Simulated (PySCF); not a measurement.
Compound: Ge(OMe)2Cl2, C2H6Cl2GeO2.
Cartesian coordinates in Å at the PBE0-D3(BJ)/def2-SVP level; atoms count from 1:
```
atom  x, y, z in Å
Ge1   -0.1682   -0.0411   -0.1422
O2    -0.2612   -0.0341    1.5946
C3    -1.4988    0.0387    2.2662
H4    -2.0310    0.9802    2.0458
H5    -1.2918    0.0002    3.3453
H6    -2.1590   -0.8075    2.0082
O7     1.5266   -0.0599   -0.5349
C8     1.9488   -0.0233   -1.8798
H9     1.5778   -0.8924   -2.4506
H10    3.0475   -0.0495   -1.8822
H11    1.6191    0.8993   -2.3881
Cl12  -1.1216    1.6857   -0.9827
Cl13  -1.1576   -1.7484   -0.9774
```

The closed-shell ground state was solved at several levels (PySCF, density fitting, gas phase). The calculation is non-relativistic and has no spin–orbit coupling, an omission that weighs most on germanium.

```tsv
level	basis functions	HOMO (eV)	LUMO (eV)	gap (eV)	dipole (D)
B3LYP/pcSseg-1 (pcSseg-2 on Ge)	209	-8.39	-1.32	7.07	0.29
PBE/pcSseg-1 (pcSseg-2 on Ge)	209	-7.01	-2.05	4.96	0.18
wB97X-D/def2-SVPD	226	-10.67	0.44	11.11	0.28
```

**Question.** What might PBE0/pcSseg-1 (pcSseg-2 on Ge) (209 basis functions) give for the same quantities?

**Answer.** HOMO -8.67 eV, LUMO -1.02 eV, gap 7.65 eV, dipole 0.30 D.

**Question.** Over all these levels, which gives the widest orbital gap and which the narrowest?

**Answer.** wB97X-D/def2-SVPD (range-separated hybrid) has the widest, 11.11 eV, and PBE/pcSseg-1 (pcSseg-2 on Ge) (GGA) the narrowest, 4.96 eV. Functional and basis both differ between the two, so the spread mixes both effects.

**Question.** In the pcSseg-1 (pcSseg-2 on Ge) basis, how does the gap go with the fixed share of exact exchange?

**Answer.** PBE (0 %) 4.96 eV; B3LYP (20 %) 7.07 eV; PBE0 (25 %) 7.65 eV. Each rise in the share widens the gap here.

**Question.** How far do the dipole and the HOMO energy spread over the levels?

**Answer.** The dipole runs from 0.18 to 0.30 D (mean 0.26 D) and the HOMO from -10.67 to -7.01 eV.

One conformer stands for the species.

Wall-clock times with 13 atoms in the input: B3LYP/pcSseg-1 Ge:pcSseg-2 NMR shielding, 1.9 min; PBE0/pcSseg-1 Ge:pcSseg-2 NMR shielding, 2.4 min; PBE/pcSseg-1 Ge:pcSseg-2 NMR shielding, 2.5 min; TDDFT wB97X-D/def2-SVPD, 4.3 min. They ran on one thread of Intel Xeon at 2.5 GHz. The times give a sense of scale, and aren't a controlled comparison. The hosts were shared with other jobs.
